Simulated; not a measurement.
Reactions of C$_{9}$H$_{16}$, SMILES `C#CCCCCCCC`.

Calculated with an electronic-structure code (gas phase, PBE0-D4/def2-TZVP geometries, no zero-point term in ΔE). CCSD(T)/CBS adds triple-zeta CCSD(T) − MP2 to the extrapolated MP2 energy (def2 sets, frozen cores). This one scheme is used for every species. DFT in def2-TZVPP. B3LYP here is the variant with VWN-RPA as its local correlation; programs differ in this. Each species was taken in one conformer, which may not be the lowest.

```
                                     reaction  ωB97X-V (kJ/mol)  MP2/CBS(def2) (kJ/mol)  B3LYP-D4 (kJ/mol)  CCSD(T)/CBS(def2) (kJ/mol)
      `C#CCCCCCCC` + CH₄ → `C#CCC` + `CCCCCC`                11                      13                 10                          12
      `C#CCCCCCCC` + H₂S → `C#CCS` + `CCCCCC`                27                      26                 22                          28
        `C#CCCCCCCC` + H₂ → `C#CCCC` + `CCCC`               -64                     -56                -67                         -61
        `C#CCCCCCCC` + H₂ → `C#CCCCC` + `CCC`               -64                     -57                -68                         -61
`C#CCCCCCCC` + `N=CO` → `C#COC=N` + `CCCCCCC`                91                     102                 87                          97
  `C#CCCCCCCC` + `CCC` → `CCCCCCCCC` + `C#CC`                 9                      10                  9                           9
      `C#CCCCCCCC` + NH₃ → `CCCCN` + `C#CCCC`                31                      41                 29                          37
                  `C#CCCCCCCC` → `CCC#CCCCCC`               -24                     -23                -28                         -20
      `C#CCCCCCCC` + H₂O → `CCCCO` + `C#CCCC`                36                      55                 35                          48
        `C#CCCCCCCC` + H₂ → `CCCCCCC` + `C#C`               -37                     -31                -36                         -38
```

Largest T1 diagnostic: 0.015, for `C#COC=N`.

Wall times of runs on species here (2 to 29 atoms): PBE0-D4/def2-TZVPP single point (22 runs), 0.05 to 13 s each on 2 to 4 threads, plus one NVIDIA H100 GPU for 6 of the runs; PBE0-D4/def2-TZVP vibrational analysis (16 runs), 0.15 s to 3.7 min each on 2 to 4 threads, plus one NVIDIA H100 GPU for one of the runs. They ran on various AMD EPYC, Arm Neoverse and Intel Xeon processors (where recorded). Some hosts and some GPUs were shared, so the times are rough. The program was a development build.
